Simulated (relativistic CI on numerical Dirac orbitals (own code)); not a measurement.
Radial Dirac CI calculation of Pa⁴⁶⁺.

Command:

```sh
python run_levels.py task.json out
```

Input:

```
atom Pa  Z=91  charge=46  electrons=45
nucleus A=231  rms_radius_fm=5.6995
hamiltonian dirac-coulomb  breit=on  qed=on  c_scale=1
orbitals kli  potential=per-configuration
slater_scale 1
correlation none
mixing on
grid step=0.0125 r_max=3.2
scf mixing=0.001 start=green max_iterations=75 tolerance=2e-08 node_fill=0.05
configurations
  [Kr] 4d9
  [Kr] 4d8 4f
end
```

Output:

```
SCF 1: [Kr] 4d9
 iter      energy (Ha)   residual   last orbital (Ha)
    1    -25561.662287   8.21e+00   -151.50062
    2    -25562.375882   8.20e+00   -151.42505
    3    -25887.149035   4.51e-01    -94.10465
    4    -25888.114438   2.10e-01    -95.36414
    5    -25888.426838   2.42e-01    -96.44405
    6    -25888.527903   5.97e-03    -93.89730
    7    -25888.527976   4.43e-03    -93.89464
    8    -25888.528292   2.36e-04    -93.87669
    9    -25888.528296   5.30e-05    -93.87417
   10    -25888.528296   5.17e-05    -93.87419
   11    -25888.528297   8.25e-07    -93.87415
   12    -25888.528297   7.26e-07    -93.87415
   13    -25888.528297   1.91e-07    -93.87415
   14    -25888.528297   3.94e-09    -93.87415
SCF 2: [Kr] 4d8 4f
 iter      energy (Ha)   residual   last orbital (Ha)
    1    -25547.183812   8.21e+00   -143.53938
    2    -25547.903818   8.20e+00   -143.45780
    3    -25875.362326   4.69e-01    -83.17360
    4    -25876.441097   2.23e-01    -84.46859
    5    -25876.799251   2.61e-01    -85.53614
    6    -25876.929540   7.53e-03    -82.87016
    7    -25876.929664   5.30e-03    -82.86514
    8    -25876.929923   1.70e-03    -82.83403
    9    -25876.930021   9.94e-05    -82.83805
   10    -25876.930021   1.03e-04    -82.83801
   11    -25876.930022   9.63e-07    -82.83866
   12    -25876.930022   1.09e-06    -82.83866
   13    -25876.930022   1.60e-08    -82.83865
orbital energies (Ha): 3p3/2 -228.8618  3d3/2 -209.4882  3d5/2 -203.1218  4s -119.5874  4p1/2 -114.0722  4p3/2 -104.4465  4d3/2 -95.8151  4d5/2 -93.8741
configuration averages (Ha): Dirac-Coulomb, Breit, QED
  4d9                         -25888.528297   35.501068   25.339324
  4d8 4f                      -25876.930022   35.442962   25.337917
levels: no., configuration, term, J, E (cm-1), weight
   1 4d9                    2D   5/2              0.0  1.00
   2 4d9                    2D   3/2         415597.6  1.00
   3 4d8 4f                 4F*  5/2        2192719.2  0.28
   4 4d8 4f                 4F*  7/2        2212176.2  0.43
   5 4d8 4f                 4P*  3/2        2212430.9  0.34
   6 4d8 4f                 2I*  13/2       2238821.1  0.44
   7 4d8 4f                 4G*  9/2        2247538.7  0.35
   8 4d8 4f                 2F*  5/2        2248814.6  0.38
   9 4d8 4f                 4H*  11/2       2263368.8  0.39
  10 4d8 4f                 2G*  7/2        2286227.7  0.32
  11 4d8 4f                 2D*  3/2        2292177.3  0.49
  12 4d8 4f                 2H*  9/2        2314317.2  0.38
  13 4d8 4f                 2P*  1/2        2323481.8  0.48
  14 4d8 4f                 4I*  15/2       2333321.6  0.84
lowest total energy -25828.445348 Ha
end: converged
```

Against the reference input this run has: SCF mixing 0.001. The reference run ends at -25828.445348 Ha with Breit and QED terms. The iteration limit was 75 against 150. The change (SCF mixing 0.001) leaves the energy and the levels as they were.
